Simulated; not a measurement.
All-electron atom: Ra+ in [Rn] 7s1 (the NIST ground configuration).

Calculated with a radial shooting solver on a logarithmic mesh with Libxc functionals: Dirac Kohn-Sham, PBE, spin-unpolarised, spherical densities, point nucleus; speed of light set to 205.554 atomic units (1.5 times the physical value, a model run).

Energy parts (hartree):
| part | energy |
|---|---|
| total | -23853.6764 |
| kinetic | 25508.3431 |
| electron-nucleus | -58134.7276 |
| Hartree | 9191.4560 |
| exchange-correlation | -418.7479 |

Orbitals (lengths in bohr, moments of r in powers of bohr; r(90%) holds 90 % of the orbital's charge):
orbital  occ.  eigenvalue (hartree)       <r^4>   <1/r>  r(90%)  small-component weight
1s1/2       2             -3540.426   3.263e-07   96.68  0.0290                4.75e-02
2s1/2       2             -624.4989  0.00004886   23.39   0.104                1.08e-02
2p1/2       2             -602.4389  0.00002957   23.40  0.0917                1.09e-02
2p3/2       4             -560.3263  0.00003691   21.13  0.0970                1.02e-02
3s1/2       2             -154.7766    0.001654   8.924   0.250                3.71e-03
3p1/2       2             -144.3664    0.001432   8.866   0.242                3.69e-03
3p3/2       4             -134.8793    0.001683   8.267   0.251                3.51e-03
3d3/2       4             -116.5220    0.001083   8.195   0.226                3.46e-03
3d5/2       6             -114.1857    0.001142   8.035   0.229                3.41e-03
4s1/2       2             -37.82505     0.03380   3.927   0.528                1.31e-03
4p1/2       2             -33.14516     0.03510   3.836   0.534                1.26e-03
4p3/2       4             -30.75108     0.04080   3.625   0.554                1.19e-03
4d3/2       4             -22.53134     0.04411   3.455   0.567                1.11e-03
4d5/2       6             -22.00102     0.04625   3.399   0.574                1.08e-03
4f5/2       6             -10.93761     0.05384   3.125   0.596                9.36e-04
4f7/2       8             -10.79805     0.05516   3.103   0.599                9.27e-04
5s1/2       2              -7.98666      0.6640   1.746    1.11                3.92e-04
5p1/2       2              -6.25553      0.8323   1.645    1.17                3.54e-04
5p3/2       4              -5.72998      0.9744   1.566    1.22                3.32e-04
5d3/2       4              -2.95328       1.846   1.342    1.44                2.52e-04
5d5/2       6              -2.86247       1.950   1.321    1.46                2.47e-04
6s1/2       2              -1.32683       18.75  0.7208    2.56                8.49e-05
6p1/2       2              -0.87386       33.04  0.6281    2.95                6.49e-05
6p3/2       4              -0.79679       40.00  0.5962    3.09                5.92e-05
7s1/2       1              -0.26580       786.7  0.2731    6.54                1.34e-05
6d3/2       0              -0.25347       294.1  0.3791    5.13                2.37e-05
6d5/2       0              -0.24723       316.1  0.3719    5.23                2.28e-05
7p1/2       0              -0.18151        1731  0.2227    7.98                8.92e-06
7p3/2       0              -0.17262        1998  0.2142    8.27                8.35e-06

The highest occupied level is 7s1/2 at -7.233 eV. The density falls to 0.001 e/bohr^3 at r = 4.85 bohr.

The calculation behind this needed 0.28 s on one thread (processor not recorded).
